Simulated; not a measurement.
Values are calculated unless marked as measured or tabulated.
Task: These are the eigenvalues of the occupied orbitals of an atom or ion with whole-number occupations (Ry). Code: a radial shooting solver on a logarithmic mesh with Libxc functionals. Model: scalar-relativistic Kohn-Sham, XLYP, spin-polarised, spherical densities, finite nucleus; Fermi nuclear charge, rms radius of each element as measured or else 0.836 A^(1/3) + 0.57 fm.

orbital  eigenvalue
1s up     -6854.042
1s down   -6854.040
2s up     -1238.925
2s down   -1238.924
2p up     -1057.600
2p down   -1057.599
3s up     -302.3065
3s down   -302.3056
3p up     -250.6581
3p down   -250.6570
3d up     -199.4593
3d down   -199.4583
4s up     -71.92685
4s down   -71.92519
4p up     -54.99994
4p down   -54.99818
4d up     -35.86558
4d down   -35.86361
4f up     -14.86057
4f down   -14.85834
5s up     -14.75461
5s down   -14.74982
5p up      -9.92843
5p down    -9.92340
5d up      -4.55113
5d down    -4.53892
6s up      -3.22678
6s down    -3.17698
6p up      -2.23362

Which element is it, and in what charge state? The configuration may be excited. Open shells, if any, are filled with parallel spins first.

Result: Z = 84, polonium, charge +3: Po3+ in [Hg] 6p1. The list shows which subshells hold electrons but not how many an open one holds; the 1s level, -3427 hartree, gives Z - s = 82.8 by -(Z - s)^2/2, which with screening and relativity narrows Z to a few neighbours, and the depths of the outer levels then fix element, charge and occupations together.

The calculation behind this took 0.33 s of wall time on one thread of Arm Neoverse V2. The host was shared, so the time is rough.
